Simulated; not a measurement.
Compare A (`N[Si]1(F)CN1`) with its isomer B (`C=N[SiH](N)F`).

Program: an electronic-structure code. Geometries: PBE0-D4/def2-TZVP. ΔE: electronic, gas phase. CCSD(T)/CBS is the MP2 limit (def2-TZVPP, def2-QZVPP) plus CCSD(T) − MP2 in def2-TZVPP, frozen cores. Functionals use def2-TZVPP. B3LYP here is the variant with VWN-RPA as its local correlation; programs differ in this. Each species was taken in one conformer, which may not be the lowest.

Question: Which isomer does CCSD(T)/CBS put lower? Give the gap. (Estimate.)

Answer: Computed: B, by 14.7 kcal/mol.

Question: Give E(B) − E(A) in kcal/mol with CCSD/def2-TZVPP, ωB97M-V, B2PLYP, r2SCAN-D4, MP2/def2-TZVPP, CCSD(T)/def2-SVP, B3LYP-D4. (Best estimate.)

Answer: Computed: CCSD/def2-TZVPP -15.8, ωB97M-V -13.6, B2PLYP -16.2, r2SCAN-D4 -12.3, MP2/def2-TZVPP -13.5, CCSD(T)/def2-SVP -20.9, B3LYP-D4 -16.6. None reverses the order clearly.

Question: Does the order hold for the free energy at 298.15 K (harmonic terms from PBE0-D4)? (Estimate.)

Answer: Computed: Yes: G(B) − G(A) = -17.8 kcal/mol, for one conformer each.

Largest T1 diagnostic: 0.012.

Leaving LDA and LC-ωPBE aside and taking each functional with its dispersion term where it has one, the values, not all of them listed here, spread over 6.9 kcal/mol, from BLYP-D4 to HSE06-D4. LDA lies +5.3 kcal/mol from PBE without D4. From PBE to PBE0 (25 % exact exchange), in def2-TZVPP and without D4, E(B) − E(A) moves by +0.8 kcal/mol.

Wall times of runs on species here (10 atoms): BLYP-D4/def2-TZVPP single point (2 runs), 0.9 to 1.8 s each; r2SCAN-D4/def2-TZVPP single point (2 runs), 1.8 to 3.9 s each; wB97M-V/def2-TZVPP single point (2 runs), 4.3 to 9 s each; PBE0-D4/def2-TZVP vibrational analysis (2 runs), 68 s to 2.1 min each. They ran on 4 threads of Arm Neoverse V1 or Intel Xeon 6975P-C. The hosts were shared with other jobs. The program was a development build.
